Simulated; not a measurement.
Basis sets compared for cis-Fe(H2O)2(hfac)2 (C₁₀H₆F₁₂FeO₆). Total charge 0; quintet. Geometry PBE-D4/def2-SVP. The program on 2 threads of AMD EPYC 7R13 on a shared host and a share (18 GiB) of an NVIDIA H100 80GB HBM3; times are rough, and most runs start from earlier orbitals.

| atom | x (Å) | y (Å) | z (Å) |
| --- | --- | --- | --- |
| Fe1 | 0.357 | -0.066 | 0.439 |
| O2 | 2.303 | 0.138 | 1.521 |
| H3 | 2.026 | -0.326 | 2.340 |
| H4 | 2.174 | 1.083 | 1.756 |
| O5 | 0.017 | -1.171 | 2.462 |
| H6 | 0.098 | -2.026 | 1.975 |
| H7 | -0.905 | -1.141 | 2.780 |
| O8 | 1.032 | 0.269 | -1.382 |
| C9 | 1.489 | -0.560 | -2.232 |
| C10 | 1.909 | 0.079 | -3.568 |
| F11 | 2.881 | 0.990 | -3.362 |
| F12 | 0.859 | 0.709 | -4.132 |
| F13 | 2.372 | -0.835 | -4.450 |
| C14 | 1.625 | -1.956 | -2.060 |
| C15 | 1.240 | -2.598 | -0.875 |
| C16 | 1.402 | -4.120 | -0.746 |
| F17 | 0.213 | -4.690 | -0.453 |
| F18 | 2.255 | -4.408 | 0.263 |
| F19 | 1.876 | -4.691 | -1.871 |
| O20 | 0.749 | -2.043 | 0.171 |
| H21 | 2.033 | -2.555 | -2.881 |
| O22 | 0.223 | 1.725 | 1.423 |
| C23 | -0.797 | 2.492 | 1.509 |
| C24 | -0.508 | 3.825 | 2.222 |
| F25 | -0.037 | 3.587 | 3.467 |
| F26 | -1.605 | 4.603 | 2.332 |
| F27 | 0.433 | 4.517 | 1.550 |
| C28 | -2.093 | 2.227 | 1.042 |
| C29 | -2.405 | 1.025 | 0.370 |
| C30 | -3.847 | 0.785 | -0.116 |
| F31 | -4.362 | -0.301 | 0.504 |
| F32 | -3.864 | 0.555 | -1.442 |
| F33 | -4.658 | 1.833 | 0.142 |
| O34 | -1.605 | 0.071 | 0.110 |
| H35 | -2.879 | 2.974 | 1.194 |

Single mean-field runs in def2-SVP, def2-TZVP are fitted with def2-universal-jkfit.

Binding counts from free atoms (Fe quintet, O triplet, H doublet, C triplet, F doublet) in the same basis, without a counterpoise term.

| level | functions | energy (Eh) | HOMO (eV) | LUMO (eV) | binding per atom (eV) | wall time |
| --- | --- | --- | --- | --- | --- | --- |
| PBE-D4/def2-SVP | 453 | -3294.1252 | -4.68 | -3.77 | 5.00 | 9.1 s |
| PBE0-D4/def2-SVP | 453 | -3294.1158 | -6.31 | -2.85 | 4.75 | 14 s |

Q: Estimate the rows for PBE-D4/def2-TZVP, PBE0-D4/def2-TZVP (with forces).

A: 
```json
{"level": "PBE-D4/def2-TZVP", "functions": "949", "energy (Eh)": "-3296.6932", "HOMO (eV)": "-5.03", "LUMO (eV)": "-4.09", "binding per atom (eV)": "4.84", "wall time": "12 s"}
{"level": "PBE0-D4/def2-TZVP (with forces)", "functions": "949", "energy (Eh)": "-3296.6730", "HOMO (eV)": "-6.49", "LUMO (eV)": "-3.03", "binding per atom (eV)": "4.63", "wall time": "24 s"}
```
